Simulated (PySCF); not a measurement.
Input of a run (PBE0-D3(BJ)/def2-SVP geometry optimisation, gas phase (PySCF 2.14.0)), started from GFN2-xTB:
```
{"job": {"xc": "PBE0", "basis": "def2-SVP", "d3": "d3bj", "grid": 1, "kind": "geom"}, "charge": 0, "multiplicity": 1}
O     -2.928165     0.949826     0.469318
N     -2.353766    -0.082307     0.200979
O     -2.892721    -1.153450     0.029403
C     -0.915860    -0.031929     0.076125
C     -0.257108     1.177267     0.267784
C      1.117127     1.225866     0.149873
C      1.812233     0.063391    -0.157832
Br     3.699650     0.129878    -0.319925
C      1.157329    -1.146603    -0.348519
C     -0.217123    -1.193768    -0.231637
H     -0.829580     2.060356     0.506849
H      1.647862     2.153691     0.294358
H      1.718884    -2.036700    -0.584866
H     -0.759439    -2.115990    -0.374076
```

Output (energies in Eh, forces in Eh/bohr):
```
step   0  E = -3008.90892023  max force = 0.013184
step   1  E = -3008.90993883  max force = 0.002421
step   2  E = -3008.90992768  max force = 0.002020
step   3  E = -3008.90996246  max force = 0.000538
step   4  E = -3008.90996296  max force = 0.000603
step   5  E = -3008.90996475  max force = 0.000510
step   6  E = -3008.90996574  max force = 0.000568
step   7  E = -3008.90996697  max force = 0.000410
optimisation converged
```

Task: Summarise the run.

Result: The energy falls by 0.028 eV over 8 energy and gradient evaluations, the largest force component goes from 0.0132 to 4.1e-04 Eh/bohr, and the atoms move by 0.017 Å rms after alignment. The bond that changes most is N2–C4 (nitro nitrogen to aromatic carbon bearing nitrogen), which lengthens by 0.024 Å. Bonds longer at the end by more than 0.005 Å: 9 of 14; shorter: 1. The energy rose by more than 1e-6 Eh at step 2. The first step brought 97 % of the lowering.

Task: What are the final bond lengths?

Result: O1=N2 1.210 Å, N2–O3 1.211 Å, N2–C4 1.468 Å, C4–C5 1.391 Å, C5–C6 1.390 Å, C6–C7 1.397 Å, C7–Br8 1.880 Å, C7–C9 1.397 Å, C9–C10 1.390 Å, C4–C10 1.391 Å, C5–H11 1.090 Å, C6–H12 1.091 Å, C9–H13 1.091 Å, C10–H14 1.090 Å. Numbering counts from 1 in the input's order; the species is `O=[N+]([O-])C1=CC=C(Br)C=C1`.

The run used 178 basis functions and 56 SCF cycles in all. Time: 1.8 min; peak memory 0.83 GiB. Hardware: an Intel Xeon 6975P-C with one thread, shared host with 384 logical CPUs at a one-minute load of 106.

Whether it is a minimum is left open (no frequencies).

Shape of the structure used: `[O:1]=[N+:2]([O-:3])[c:4]1[cH:5][cH:6][c:7]([Br:8])[cH:9][cH:10]1`: O1–N2–C4–C5 1°.
